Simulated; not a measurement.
Level of theory: frozen-core CCSD(T)/6-31g // B3LYP-D3(BJ)/def2-TZVP.

Input:
```yaml
crystal:
  periodic: [false, false, false]
  atoms:
    - { symbol: C, position_ang: [1.524283, 0.178716, -0.075375] }
    - { symbol: N, position_ang: [0.167326, 0.019219, 0.035819] }
    - { symbol: Si, position_ang: [-1.616166, -0.189537, 0.183056] }
    - { symbol: H, position_ang: [1.755866, 1.113426, -0.615144] }
    - { symbol: H, position_ang: [1.964118, -0.66846, -0.629898] }
    - { symbol: H, position_ang: [1.986625, 0.224454, 0.926032] }
    - { symbol: H, position_ang: [-1.976985, 0.862236, 1.149105] }
    - { symbol: H, position_ang: [-2.07394, 0.032589, -1.199233] }
    - { symbol: H, position_ang: [-1.731125, -1.572641, 0.676453] }
basis:
  gaussian: { orbitals: "6-31g" }
correlation:
  method: ccsd_t
total_charge: 1
magnetization:
  spin_polarized: true
  initial_magnetization: 2
```

Output:

```
WARN dft: RAYON_NUM_THREADS=2 ignored (pool sized by the plan → 2); use --threads N
Functional definition: HF
591 factors; integrals over basis functions are off by at most 1.9e-4 eV
mean field evaluation 1: about -10452.4502 eV, gradient 2.5e1 eV
mean field evaluation 2: about -10452.4543 eV, gradient 2.5e1 eV
mean field evaluation 4: about -10457.8385 eV, gradient 4.4e0 eV
mean field evaluation 8: about -10458.2098 eV, gradient 8.6e-2 eV
mean field evaluation 16: about -10456.3917 eV, gradient 1.7e1 eV
mean field -10458.20950869 eV, -384.3321106154 hartree, gradient 2.7e-6 eV, S^2 2.032386; 0 other end points of the search recorded, 0 dependent functions left out
7 core orbitals not correlated
reference -10458.20950869 eV, -384.3321106154 hartree; 10, 8 occupied and 26, 28 virtual orbitals, 591 factors
second order -5.38289295 eV of doubles, -0.00000000 eV of singles
cycle   1  -6.16790041 eV  change   -7.9e-1 eV  update   8.1e-2
cycle   2  -6.58478428 eV  change   -4.2e-1 eV  update   3.4e-2
cycle   3  -6.64867002 eV  change   -6.4e-2 eV  update   1.5e-2
cycle   4  -6.65149466 eV  change   -2.8e-3 eV  update   6.8e-3
cycle   5  -6.65350436 eV  change   -2.0e-3 eV  update   2.4e-3
cycle   6  -6.65339157 eV  change    1.1e-4 eV  update   7.0e-4
cycle   7  -6.65342283 eV  change   -3.1e-5 eV  update   3.3e-4
cycle   8  -6.65347498 eV  change   -5.2e-5 eV  update   1.2e-4
cycle   9  -6.65346382 eV  change    1.1e-5 eV  update   5.0e-5
cycle  10  -6.65347634 eV  change   -1.3e-5 eV  update   1.8e-5
perturbative correction -0.13209906 eV, -0.0048545509 hartree
Total energy: -10464.99508409 eV, -384.5814759119 hartree
```
